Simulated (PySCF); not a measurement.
# Magnetic susceptibility: `C=C(F)CCC(F)F`, C5H7F3

Molfile (atoms numbered from 1):
```
C5H7F3
     RDKit          3D

 15 14  0  0  0  0  0  0  0  0999 V2000
    2.1190    0.8089   -0.2119 C   0  0  0  0  0  0  0  0  0  0  0  0
    1.3613   -0.2444    0.0212 C   0  0  0  0  0  0  0  0  0  0  0  0
    1.6385   -1.0416    1.0832 F   0  0  0  0  0  0  0  0  0  0  0  0
    0.1726   -0.7190   -0.7527 C   0  0  0  0  0  0  0  0  0  0  0  0
   -1.0909   -0.7565    0.1142 C   0  0  0  0  0  0  0  0  0  0  0  0
   -1.4954    0.6386    0.5614 C   0  0  0  0  0  0  0  0  0  0  0  0
   -1.8223    1.4112   -0.5063 F   0  0  0  0  0  0  0  0  0  0  0  0
   -2.6027    0.5890    1.3407 F   0  0  0  0  0  0  0  0  0  0  0  0
    1.9181    1.4576   -1.0426 H   0  0  0  0  0  0  0  0  0  0  0  0
    2.9593    1.0429    0.4166 H   0  0  0  0  0  0  0  0  0  0  0  0
    0.0195   -0.0655   -1.6108 H   0  0  0  0  0  0  0  0  0  0  0  0
    0.3717   -1.7315   -1.1131 H   0  0  0  0  0  0  0  0  0  0  0  0
   -1.9182   -1.1867   -0.4528 H   0  0  0  0  0  0  0  0  0  0  0  0
   -0.9245   -1.3617    1.0069 H   0  0  0  0  0  0  0  0  0  0  0  0
   -0.7103    1.1670    1.1241 H   0  0  0  0  0  0  0  0  0  0  0  0
  1  2  2  0
  2  3  1  0
  2  4  1  0
  4  5  1  0
  5  6  1  0
  6  7  1  0
  6  8  1  0
  1  9  1  0
  1 10  1  0
  4 11  1  0
  4 12  1  0
  5 13  1  0
  5 14  1  0
  6 15  1  0
M  END
```

Theory: GIAO B97-2/pcSseg-1 magnetisability, rotational g tensor and spin-rotation constants, non-relativistic, gas phase (PySCF 2.14.0). Geometry: GFN2-xTB.

Problem. What are the magnetisability and the molar susceptibility?

Solution. Isotropic -1103 × 10⁻³⁰ J/T², or -66.4 × 10⁻⁶ cm³/mol; principal values -1178, -1093, -1039 × 10⁻³⁰ J/T², anisotropy 121 × 10⁻³⁰ J/T² (root of half the summed squared differences of the principal values). The susceptibility is in cgs units.

Problem. Split it along the inertial axes a, b, c into diamagnetic and paramagnetic parts about the centre of mass, with the quadrupole moment.

Solution. 
```csv
axis,χ (10⁻⁶ cm³/mol),diamagnetic (10⁻⁶ cm³/mol),paramagnetic (10⁻⁶ cm³/mol),summed x² of all electrons (Å²),quadrupole Θ (D Å)
a,-68.2,-434.1,365.9,208.2,-8.91
b,-65.2,-1058.6,993.4,61.0,+1.85
c,-66.0,-1141.9,1076.0,41.3,+7.06
```
Anisotropies 2χaa − χbb − χcc = -5.3 and 2χbb − χaa − χcc = +3.9 × 10⁻⁶ cm³/mol. Θ is traceless in Buckingham's convention.

Problem. And the rotational g tensor?

Solution. 
```csv
axis,rotational constant (GHz),g,nuclear part,electronic part
a,3.4341,-0.0177,0.5726,-0.5903
b,1.1370,-0.0109,0.5198,-0.5307
c,1.0378,-0.0110,0.5136,-0.5246
```
Asymmetric top; isotopes 12C, 19F, 1H; no vibrational averaging.

The PySCF run behind this (15 atoms in its input) took 46 s (wall time) on one thread of Arm Neoverse N1, with a peak memory of 0.76 GiB. The host was shared, so the time is rough.
